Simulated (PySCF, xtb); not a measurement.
Al(Cl)2(OH)(MeCN) (C2H4AlCl2NO), SMILES N#CC.[OH][Al]([Cl])[Cl] (of its parts, which are bonded in the computed structure), neutral, multiplicity 1. Other conformers were not sampled.

Harmonic wavenumbers (cm⁻¹) from GFN2-xTB (xtb) at its own minimum, in rising order: 17, 25, 34, 110, 128, 173, 177, 180, 264, 298, 369, 374, 392, 420, 559, 876, 982, 985, 1020, 1353, 1387, 1388, 2391, 3013, 3014, 3017, 3830.

**Question.** What does PBE0-D3(BJ)/def2-SVP (PySCF) give at its own minimum? (The exact figures need the calculation; the answer reports its results.)

**Answer.** 15, 40, 52, 104, 139, 189, 191, 224, 232, 361, 428, 429, 448, 577, 596, 869, 1003, 1032, 1033, 1378, 1425, 1426, 2483, 3076, 3188, 3189, 3992. Paired by order, the mean absolute difference is 53 cm⁻¹ and the zero-point energies are 38.3 and 40.2 kcal/mol.
